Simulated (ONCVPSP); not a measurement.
**plutonium, ONCV: configuration errors across variants**

| Quantity | Value |
| --- | --- |
| Element | plutonium (Pu) |
| Generator | ONCVPSP 4.0.1 |
| Type | optimised norm-conserving Vanderbilt (ONCV) |
| Functional | PBE |
| Relativity | scalar-relativistic |
| Frozen core | [Xe] 4f14 5d10 |
| Valence charge | 16 |
| Reference configuration | 5f6 6s2 6p6 7s1 7p1 |
| Partial waves | 6s+7s: rc 2.25 bohr, ncon 3, nbas 8, qcut 5.4 1/bohr, 2 projectors; 6p+7p: rc 2.35 bohr, ncon 3, nbas 7, qcut 4.6 1/bohr, 2 projectors; d scattering state at 0.1 Ha: rc 2.20 bohr, ncon 3, nbas 7, qcut 4.9 1/bohr, 2 projectors, debl 2 Ha; 5f: rc 1.10 bohr, ncon 4, nbas 9, qcut 9.2 1/bohr, 2 projectors, debl 1.8 Ha |
| Local potential | polynomial inside 0.80 bohr (lpopt 5, dvloc0 0 Ha) |
| Core correction | polynomial model core, fcfact 0.45 |

In the d channel the program set the typed energies aside and used 0.050, 2.050 Ha.

All-electron excitation energies from the reference (eV): (1) 5f6 6s2 6p6 7s2 7p0 -3.006; (2) 5f6 6s2 6p6 7s1 7p0 3.323; (3) 5f6 6s2 6p6 7s0 7p0 15.043.

A true bound ghost makes a file unfit for plane-wave use even where its test errors are small: the radial tests pick states by their node count and pass the ghost by.

Errors AE − PS in meV (a dash: test not solved or not reliable):

```tsv
change	(1)	(2)	(3)	bound ghosts	GHOST(+) flags above zero
base	+1.7	-2.5	-10	s, p, d	s, f
local potential polynomial inside 0.80 bohr (lpopt 5, dvloc0 7 Ha)	+1.7	-2.5	-10	s, p, d	s, f
p: ncon 4, nbas 8	+1.7	-2.5	-10	s, p, d	s, f
s: qcut 6.6	+1.6	-2.5	-11	s, p, d	s, f
s: nproj 4	+1.7	-2.5	-10	s, p, d	s, f
```

(1) Give the same row for: s: rc 3.06.

Answers

(1) +2.0, -2.4, -11; bound ghosts: s, p, d; GHOST(+) flags above zero: f.

Run times: 6 timed runs behind this took 7 to 10 s of wall time each (median 8.1 s), on one thread (processor not recorded).
